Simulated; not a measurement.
Question: The mean radii <r> (bohr) of the occupied orbitals of an atom or ion are listed with their occupations. All-electron calculation, non-relativistic Kohn-Sham, LDA (Slater exchange, Perdew-Wang correlation), spin-unpolarised, spherical densities, point nucleus. Program: a radial shooting solver on a logarithmic mesh with Libxc functionals.

orbital  occ.      <r>
1s          2  0.01559
2s          2  0.06509
2p          6  0.05484
3s          2   0.1608
3p          6   0.1522
3d         10   0.1315
4s          2   0.3302
4p          6   0.3271
4d         10   0.3176
4f         10   0.2931

Name the element and its charge.

Answer: Z = 97, berkelium, charge +41: Bk41+ in [Kr] 4d10 4f10. The 1s radius gives Z: for a bare nucleus <r> = 1.5/Z, 0.01546 bohr for Z = 97, and screening makes it slightly larger (0.01559 here). The occupations add up to 56, and the charge is Z minus that.

The calculation behind this needed 0.1 s of wall time on one thread (processor not recorded).
